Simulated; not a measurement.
Results of a calculation; reference values are marked as such.
Dispersion coefficients C6 (hartree bohr^6) between ground-configuration atoms and ions, from the Casimir-Polder integral (3/pi) of alpha_A(iw) alpha_B(iw). Level of theory: scalar-relativistic Kohn-Sham, LDA (Slater exchange, VWN5 correlation), spin-polarised, spherical densities, finite nucleus; open shells are filled with parallel spins first (spin-orbit coupling, left out, can overturn this in heavy ions); Fermi nuclear charge, rms radius of each element as measured or else 0.836 A^(1/3) + 0.57 fm (a radial shooting solver on a logarithmic mesh with Libxc functionals). Response by self-consistent Sternheimer equations with the Hartree and adiabatic LDA kernel, the relativistic mass of each level held fixed and spin-orbit coupling left out. For heavy and open-shell atoms this level of theory can miss by tens of per cent.

\begin{tabular}{lrrrrrr}
C6 & Pb & Es+ & Db & Ni3+ & Sg & Os \\ \hline
Pb & 766.8 &  &  &  &  &  \\
Es+ & 559.4 & 411.1 &  &  &  &  \\
Db & 862.0 & 629.1 & 969.2 &  &  &  \\
Ni3+ & 41.86 & 32.85 & 47.47 & 4.251 &  &  \\
Sg & 777.2 & 569.2 & 874.5 & 44.88 & 793.2 &  \\
Os & 662.1 & 484.7 & 745.0 & 38.13 & 676.0 & 576.2 \\
\end{tabular}

Static polarisabilities (bohr^3): Pb ([Hg] 6p2) 66.72, Es+ ([Rn] 5f11 7s1) 47.01, Db ([Rn] 5f14 6d3 7s2) 75.73, Ni3+ ([Ar] 3d7) 1.788, Sg ([Rn] 5f14 6d4 7s2) 61.45, Os ([Xe] 4f14 5d6 6s2) 51.38. The combination rule 2 Ca Cb / ((alpha_b/alpha_a) Ca + (alpha_a/alpha_b) Cb) gives 660.1 for Pb-Os, against 662.1 from the integral.

Timing: 6 timed runs behind this took 1.2 to 4.8 s of wall time each (median 4.2 s), on one thread (processor not recorded).
